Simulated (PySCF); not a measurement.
ZnCl, SMILES [Cl][Zn+], charge +1. Heavy atoms are numbered as in [Zn+:1][Cl:2].

Coordinates come from a PBE0-D3(BJ)/def2-TZVP optimisation. The multiplicity is an assumed one; other spin states were not compared.

Level of theory: ωB97X/def2-TZVPD (PySCF).

ESP charges are fitted to the potential on shells at 1.4 to 2.0 van der Waals radii. Atomic charges (e), one atom of each kind:

```csv
atom,meta-Löwdin,ESP fit,IAO
Zn1,1.41,1.26,?
Cl2,-0.41,-0.26,?
```

**Question.** Complete the blanks. (An estimate is asked for; the answer gives what the named calculation found.)

**Answer.** 
- Zn1, IAO: 1.49
- Cl2, IAO: -0.49
